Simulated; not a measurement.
Reactions of `[NH2][Al]([AlH2])[GaH2]`.

Gas-phase electronic energies from the program, PBE0-D4/def2-TZVP geometries. CCSD(T)/CBS adds triple-zeta CCSD(T) − MP2 to the extrapolated MP2 energy (def2 sets, frozen cores). This one scheme is used for every species. Double bonds are as drawn, so ΔE can hold a change between cis and trans. Functionals use def2-TZVPP. Elements past krypton have def2 core potentials. For Ga, Ge, Te outer-core shells are correlated without core-valence functions, which leaves a few kJ/mol of doubt a bond. Scalar relativity is left out up to krypton. One conformer a species, not always the lowest.

```
                                                                                 reaction  B2PLYP (kJ/mol)  HF/CBS(def2) (kJ/mol)
                  `[NH2][Al]([AlH2])[GaH2]` + `CCN` → `CC[NH][AlH2]` + `[NH2][AlH][GaH2]`             -103                   -101
         `[NH2][Al]([AlH2])[GaH2]` + `NCO[SiH3]` → `NCO[SiH2][AlH2]` + `[NH2][AlH][GaH2]`               15                     18
              `[NH2][Al]([AlH2])[GaH2]` + `C1CO1` → `[GaH2][CH]1CO1` + `[NH2][AlH][AlH2]`               40                     45
                    `[NH2][Al]([AlH2])[GaH2]` + CH₄ → `[CH3][Al]([NH2])[AlH2]` + `[GaH3]`               32                     27
`[NH2][Al]([AlH2])[GaH2]` + `[CH3][AlH][SH]` → `[CH3][AlH][S][GaH2]` + `[NH2][AlH][AlH2]`              -81                    -89
               `[NH2][Al]([AlH2])[GaH2]` + `B1CN1` → `[GaH2][N]1BC1` + `[NH2][AlH][AlH2]`              -50                    -60
      `[NH2][Al]([AlH2])[GaH2]` + `[GeH3][TeH]` → `[GaH2][Te][GeH3]` + `[NH2][AlH][AlH2]`             -104                   -108
           `[NH2][Al]([AlH2])[GaH2]` + `C/C=C/S` → `C/C=C\[S][AlH2]` + `[NH2][AlH][GaH2]`             -108                    -97
                           `[NH2][Al]([AlH2])[GaH2]` + H₂ → `[NH2][AlH][AlH2]` + `[GaH3]`                2                    -24
              `[NH2][Al]([AlH2])[GaH2]` + `C=CC` → `C/C=[CH]/[AlH2]` + `[NH2][AlH][GaH2]`              -13                    -14
```

Give the CCSD(T)/CBS values in the same order. (An estimate is asked.)

Computed: -96, 16, 40, 35, -82, -46, -106, -113, 11, -7 kJ/mol.

Largest T1 diagnostic: 0.014, for `[NH2][Al]([AlH2])[GaH2]`.

Wall-clock times of runs on species here (2 to 13 atoms): PBE0-D4/def2-TZVPP single point (23 runs), 0.05 to 4.5 s each; PBE0-D4/def2-TZVP relaxation (23 runs), 0.15 s to 1.7 min each; CCSD(T)/def2-TZVPP single point (23 runs), 0.1 s to 10 min each; PBE0-D4/def2-TZVP vibrational analysis (22 runs), 0.15 s to 3.7 min each. They ran on 2 to 4 threads of various AMD EPYC, Arm Neoverse and Intel Xeon processors (where recorded). Some hosts were shared with other jobs. The program was a development build.
